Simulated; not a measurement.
Consider the cleavage of the In–B bond: `C[B](Cl)[InH2]` + `N=C=O` → `O=C=[N][InH2]` + `CBCl`.

Calculated with an electronic-structure code (gas phase, PBE0-D4/def2-TZVP geometries, no zero-point term in ΔE). CCSD(T)/CBS adds triple-zeta CCSD(T) − MP2 to the extrapolated MP2 energy (def2 sets, frozen cores). This one scheme is used for every species. Functionals use def2-TZVPP. HSE06 is defined as in plane-wave codes. Elements past krypton have def2 core potentials. For In outer-core shells are correlated without core-valence functions, which leaves a few kJ/mol of doubt a bond. Each species was taken in one conformer, which may not be the lowest.

```tsv
level	ΔE (kcal/mol)
revPBE-D4	-19.2
HSE06-D4	-20.4
```

What does CCSD(T)/CBS give? (Best estimate.)

The calculation gave: -23.1 kcal/mol. The listed levels differ from it by 3.9, 2.7 kcal/mol.

What do rigid-rotor, harmonic-oscillator terms from PBE0-D4/def2-TZVP frequencies (298.15 K, 1 bar) make of the CCSD(T)/CBS value? (Estimate.)

Computed: ΔZPE = +0.3 kcal/mol, ΔH = -23.2 kcal/mol, ΔS = 8 J/(mol·K), ΔG = -23.8 kcal/mol.

Largest T1 diagnostic among the species: 0.018.

From PBE to PBE0 (25 % exact exchange), in def2-TZVPP and without D4, ΔE moves by −1.7 kcal/mol. Leaving LDA and LC-ωPBE aside and taking each functional with its dispersion term where it has one, the values, not all of them listed here, spread over 5.9 kcal/mol, from BHLYP-D4 to PBE-D4. LDA lies +2.1 kcal/mol from PBE without D4.

CCSD(T)/CBS has its own doubt, a few kJ/mol and more with outer-core shells, so smaller differences from it don't rank the levels.

Wall-clock times of runs on species here (4 to 9 atoms): revPBE-D4/def2-TZVPP single point (4 runs), 0.6 to 2.3 s each on 2 to 4 threads; PBE0-D4/def2-TZVP vibrational analysis (4 runs), 16 to 66 s each on 2 to 4 threads, plus one NVIDIA H100 GPU for one of the runs. They ran on AMD EPYC 7R13 or Intel Xeon 6975P-C (where recorded). Some hosts and some GPUs were shared, and the program was a development build.
